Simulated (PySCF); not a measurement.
C₄H₁₂Al₂Cl₂, singlet, at a GFN2-xTB geometry (such geometries of metal compounds can be far from the true shape); B3LYP/STO-3G (PySCF).

The PySCF input:
```python
from pyscf import gto, scf, dft

mol = gto.Mole()
mol.atom = '''
    Al    1.59855021   -0.03057342    0.00463973
    Al   -1.61336897    0.00155528    0.00472869
    Cl    0.00730989    1.52778200   -0.00386661
    C     2.38994334   -0.03138009    1.82767589
    H     3.01198163   -0.91511633    2.00075804
    H     1.65590790   -0.00931276    2.64193694
    H     3.04860191    0.82815613    1.98619874
    C     2.39136942   -0.04096536   -1.81766362
    H     3.03769748   -0.90968650   -1.97628823
    H     3.02606840    0.83393915   -1.98983279
    H     1.65737695   -0.05205210   -2.63217812
    Cl   -0.02252944   -1.55679699    0.01129102
    C    -2.40511627    0.01706090    1.82747850
    H    -3.05291727   -0.84874171    1.99646093
    H    -3.03850518    0.89483573    1.98887797
    H    -1.67145784    0.01452920    2.64233703
    C    -2.41044237   -0.00295990   -1.81567932
    H    -3.06130128   -0.86906598   -1.97091707
    H    -1.68028514   -0.01779180   -2.63347751
    H    -3.04222996    0.87439109   -1.98547169
'''
mol.basis = 'sto-3g'
mol.verbose = 4
mol.build()

mf = dft.RKS(mol)
mf.xc = 'b3lyp'
mf.init_guess = '1e'
mf.kernel()
```

Problem. What does PySCF print? Leave out banner, timings and long lists.

Solution. 
```
PySCF version 2.14.0

[INPUT] verbose = 4
[INPUT] num. atoms = 20
[INPUT] num. electrons = 96
[INPUT] charge = 0
[INPUT] spin (= nelec alpha-beta = 2S) = 0
[INPUT] symmetry False subgroup None
[INPUT] Mole.unit = angstrom
[INPUT] Symbol           X                Y                Z      unit          X                Y                Z       unit  Magmom
[INPUT]  1 Al     1.598550210000  -0.030573420000   0.004639730000 AA    3.020822093266  -0.057775390491   0.008767818992 Bohr   0.0
[INPUT]  2 Al    -1.613368970000   0.001555280000   0.004728690000 AA   -3.048825491172   0.002939053247   0.008935929028 Bohr   0.0
[INPUT]  3 Cl     0.007309890000   1.527782000000  -0.003866610000 AA    0.013813690101   2.887089558040  -0.007306833931 Bohr   0.0
[INPUT]  4 C      2.389943340000  -0.031380090000   1.827675890000 AA    4.516338365828  -0.059299775864   3.453806876571 Bohr   0.0
[INPUT]  5 H      3.011981630000  -0.915116330000   2.000758040000 AA    5.691820372921  -1.729319235817   3.780884737122 Bohr   0.0
[INPUT]  6 H      1.655907900000  -0.009312760000   2.641936940000 AA    3.129212418504  -0.017598565864   4.992537254971 Bohr   0.0
[INPUT]  7 H      3.048601910000   0.828156130000   1.986198740000 AA    5.761022672726   1.564988274080   3.753371647556 Bohr   0.0
[INPUT]  8 C      2.391369420000  -0.040965360000  -1.817663620000 AA    4.519033266460  -0.077413310994  -3.434886428386 Bohr   0.0
[INPUT]  9 H      3.037697480000  -0.909686500000  -1.976288230000 AA    5.740416286481  -1.719058344214  -3.734643497901 Bohr   0.0
[INPUT] 10 H      3.026068400000   0.833939150000  -1.989832790000 AA    5.718440510201   1.575916598053  -3.760239006779 Bohr   0.0
[INPUT] 11 H      1.657376950000  -0.052052100000  -2.632178120000 AA    3.131988520667  -0.098364213208  -4.974095757873 Bohr   0.0
[INPUT] 12 Cl    -0.022529440000  -1.556796990000   0.011291020000 AA   -0.042574471340  -2.941919942647   0.021336935467 Bohr   0.0
[INPUT] 13 C     -2.405116270000   0.017060900000   1.827478500000 AA   -4.545011048035   0.032240428439   3.453433863531 Bohr   0.0
[INPUT] 14 H     -3.052917270000  -0.848741710000   1.996460930000 AA   -5.769177521255  -1.603889382395   3.772764376094 Bohr   0.0
[INPUT] 15 H     -3.038505180000   0.894835730000   1.988877970000 AA   -5.741942618272   1.690994456175   3.758434658481 Bohr   0.0
[INPUT] 16 H     -1.671457840000   0.014529200000   2.642337030000 AA   -3.158597546357   0.027456208809   4.993293315497 Bohr   0.0
[INPUT] 17 C     -2.410442370000  -0.002959900000  -1.815679320000 AA   -4.555075918348  -0.005593400356  -3.431136644837 Bohr   0.0
[INPUT] 18 H     -3.061301280000  -0.869065980000  -1.970917070000 AA   -5.785021003980  -1.642296686377  -3.724493476530 Bohr   0.0
[INPUT] 19 H     -1.680285140000  -0.017791800000  -2.633477510000 AA   -3.175278725776  -0.033621629263  -4.976551249102 Bohr   0.0
[INPUT] 20 H     -3.042229960000   0.874391090000  -1.985471690000 AA   -5.748981432347   1.652359685860  -3.751997722177 Bohr   0.0

nuclear repulsion = 732.491285219957
number of shells = 44
number of NR pGTOs = 204
number of NR cGTOs = 68
basis = sto-3g
ecp = {}

******** <class 'pyscf.dft.rks.RKS'> ********
method = RKS
initial guess = 1e
damping factor = 0
level_shift factor = 0
DIIS = <class 'pyscf.scf.diis.CDIIS'>
diis_start_cycle = 1
diis_space = 8
diis_damp = 0
SCF conv_tol = 1e-09
SCF conv_tol_grad = None
SCF max_cycles = 50
direct_scf = True
direct_scf_tol = 1e-13
XC library pyscf.dft.libxc version 7.1.2
    S. Lehtola, C. Steigemann, M. J. T. Oliveira, and M. A. L. Marques,  SoftwareX 7, 1–5 (2018)
XC functionals = b3lyp
    P. J. Stephens, F. J. Devlin, C. F. Chabalowski, and M. J. Frisch,  J. Phys. Chem. 98, 11623 (1994)
radial grids:
    Treutler-Ahlrichs [JCP 102, 346 (1995); DOI:10.1063/1.469408] (M4) radial grids

becke partition: Becke, JCP 88, 2547 (1988); DOI:10.1063/1.454033
pruning grids: <function nwchem_prune>
grids dens level: 3
symmetrized grids: False
atomic radii adjust function: <function treutler_atomic_radii_adjust>
small_rho_cutoff = 0
Set gradient conv threshold to 3.16228e-05
Initial guess from hcore.
  HOMO = -18.5658269355441  LUMO = -18.4728212319965  gap/eV = 2.53081
tot grids = 250288
init E= -1518.02424916117
  HOMO = 0.526822540112183  LUMO = 0.571093479322944  gap/eV = 1.20467
cycle= 1 E= -1480.64508237603  delta_E= 37.4  |g|= 11.2  |ddm|= 24.6
  HOMO = 0.49091948697066  LUMO = 0.584543500865963  gap/eV = 2.54764
cycle= 2 E= -1522.48920749013  delta_E= -41.8  |g|= 2.88  |ddm|= 25.4
  HOMO = 0.164409605724844  LUMO = 0.220756903531222  gap/eV = 1.53329
cycle= 3 E= -1494.53196462642  delta_E=   28  |g|= 4.54  |ddm|= 23.4
  HOMO = 0.15487176146908  LUMO = 0.485567245917468  gap/eV = 8.99868
cycle= 4 E= -1546.33796777083  delta_E= -51.8  |g|=  1.7  |ddm|= 19.1
  HOMO = 0.139550799264914  LUMO = 0.317562325830341  gap/eV = 4.84394
cycle= 5 E= -1546.89971966945  delta_E= -0.562  |g|= 1.09  |ddm|= 3.34
  HOMO = 0.147514374121601  LUMO = 0.301272343770826  gap/eV = 4.18397
cycle= 6 E= -1546.97460493129  delta_E= -0.0749  |g|= 0.974  |ddm|= 0.765
  HOMO = 0.0451721998445112  LUMO = 0.276165394480405  gap/eV = 6.28564
cycle= 7 E= -1547.15148775519  delta_E= -0.177  |g|= 0.802  |ddm|= 0.607
  HOMO = -0.173928956676735  LUMO = 0.231193793598144  gap/eV = 11.02395
cycle= 8 E= -1547.45391291617  delta_E= -0.302  |g|= 0.251  |ddm|= 1.39
  HOMO = -0.206004540610757  LUMO = 0.194384882092945  gap/eV = 10.89515
cycle= 9 E= -1547.48595243791  delta_E= -0.032  |g|= 0.0263  |ddm|= 0.593
  HOMO = -0.206796610774291  LUMO = 0.191027189897424  gap/eV = 10.82534
cycle= 10 E= -1547.48617840969  delta_E= -0.000226  |g|= 0.00745  |ddm|= 0.0555
  HOMO = -0.206465355679654  LUMO = 0.192526253377933  gap/eV = 10.85711
cycle= 11 E= -1547.48620613202  delta_E= -2.77e-05  |g|= 0.000262  |ddm|= 0.0184
  HOMO = -0.206449617155104  LUMO = 0.192528158766513  gap/eV = 10.85674
cycle= 12 E= -1547.48620614669  delta_E= -1.47e-08  |g|= 0.000156  |ddm|= 0.000553
  HOMO = -0.206449140038141  LUMO = 0.192527105420112  gap/eV = 10.85670
cycle= 13 E= -1547.48620615438  delta_E= -7.69e-09  |g|= 7.81e-06  |ddm|= 0.000226
  HOMO = -0.2064501831835  LUMO = 0.192526183443236  gap/eV = 10.85670
cycle= 14 E= -1547.4862061544  delta_E= -2e-11  |g|= 2.96e-06  |ddm|= 1.53e-05
  HOMO = -0.206450137056894  LUMO = 0.192526271780336  gap/eV = 10.85670
Extra cycle  E= -1547.48620615441  delta_E= -1.82e-12  |g|= 3.14e-06  |ddm|= 8.71e-06
converged SCF energy = -1547.48620615441
```
